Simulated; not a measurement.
An input meant for the cluster MgBr₂²⁻ (charge -2, singlet).

```yaml
crystal:
  periodic: [false, false, false]
  atoms:
    - {symbol: Mg, position_ang: [-0.262718, -0.813515, -0.027664]}
    - {symbol: Br, position_ang: [-1.889190, 1.062280, -0.075926]}
    - {symbol: Br, position_ang: [2.151907, -0.248775, 0.103590]}
basis:
  gaussian: {orbitals: ANO-RCC-VTZP}
total_charge: -2
hamiltonian: {xc: {name: B97}}
outputs: {forces: true}
```

```sh
$ dft run in.yaml --threads 4 --pin off --events-out ev --progress --plain --max-ram 3916MiB
```

Shortened log:

```
Error: YAML parse error: error: line 11 column 1: unknown field `outputs`, expected one of crystal, accuracy, basis, kpoints, hamiltonian, magnetization, projection, total_charge, correlation, batch, efield, external_charges, scf, relax, neb, saddle, md, ramp, phonons, dielectric, real_time, elastic, magnetic_configurations, gw, evaluate, workflow, output, checkpoint, execution
 9 | total_charge: -2
10 | hamiltonian: {xc: {name: B97}}
11 | outputs: {forces: true}
```

(1) Something in this input is off. What?

Answers

(1) The input holds a key that doesn't belong there. The input was rejected before any iteration.

Time and hardware: the run behind this (3 atoms in its input) lasted 0.05 s of wall time on 4 threads of Arm Neoverse V1. The host was shared, so the time is rough. The program was a development build.
